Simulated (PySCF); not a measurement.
# Mayer bond orders and bond lengths

trans-Ru(SiH3)2(CO)4, C4H6O4RuSi2 (singlet state).
Cartesian coordinates in Å at the PBE0-D3(BJ)/def2-SVP level; atoms count from 1:
```
atom  x, y, z in Å
Ru1   -0.0025   -0.0036    0.0033
Si2   -0.0125   -0.0109    2.4907
H3    -1.3850   -0.2179    3.0562
H4     0.4948    1.2775    3.0646
H5     0.8501   -1.0986    3.0566
Si6    0.0104    0.0167   -2.4838
H7    -0.3171   -1.3238   -3.0687
H8     1.3426    0.4149   -3.0436
H9    -0.9914    0.9812   -3.0443
C10    1.9317   -0.0208    0.0175
O11    3.0699   -0.0307    0.0209
C12   -1.9368    0.0116   -0.0227
O13   -3.0750    0.0191   -0.0347
C14    0.0145    1.9306    0.0100
O15    0.0249    3.0686    0.0184
C16   -0.0194   -1.9381    0.0090
O17   -0.0277   -3.0763    0.0109
```

Bond orders from the PBE0/pcSseg-1 (def2-TZVP on Ru) density (PySCF). Isolated species at its PBE0-D3(BJ)/def2-SVP geometry, gas phase. Atoms past krypton carry effective core potentials; spin–orbit coupling is left out.

Problem. Give the Mayer order of every bond, beside its length.

Solution. 
| bond | length (Å) | Mayer order |
| --- | --- | --- |
| Ru1–Si2 | 2.487 | 0.706 |
| Ru1–Si6 | 2.487 | 0.706 |
| Ru1–C10 | 1.934 | 0.982 |
| Ru1–C12 | 1.935 | 0.980 |
| Ru1–C14 | 1.934 | 0.981 |
| Ru1–C16 | 1.935 | 0.980 |
| Si2–H3 | 1.499 | 0.932 |
| Si2–H4 | 1.499 | 0.932 |
| Si2–H5 | 1.499 | 0.931 |
| Si6–H7 | 1.499 | 0.932 |
| Si6–H8 | 1.499 | 0.932 |
| Si6–H9 | 1.499 | 0.931 |
| C10–O11 | 1.138 | 2.255 |
| C12–O13 | 1.138 | 2.257 |
| C14–O15 | 1.138 | 2.256 |
| C16–O17 | 1.138 | 2.257 |

Problem. Sum the orders of all bonds at each heavy atom with more than one neighbour.

Solution. Ru1 5.335, Si2 3.501, Si6 3.501, C10 3.237, C12 3.237, C14 3.237, C16 3.237. Orders between atoms that aren't bonded are not in these sums.

Mayer orders depend on the basis set.

Time and hardware: the PBE0/pcSseg-1 Ru:def2-TZVP NMR shielding run behind this (17 atoms in its input) took 1.7 min of wall time on one thread of AMD EPYC 7R43, with a peak memory of 1.5 GiB. The host was shared with other jobs, which can slow a run.
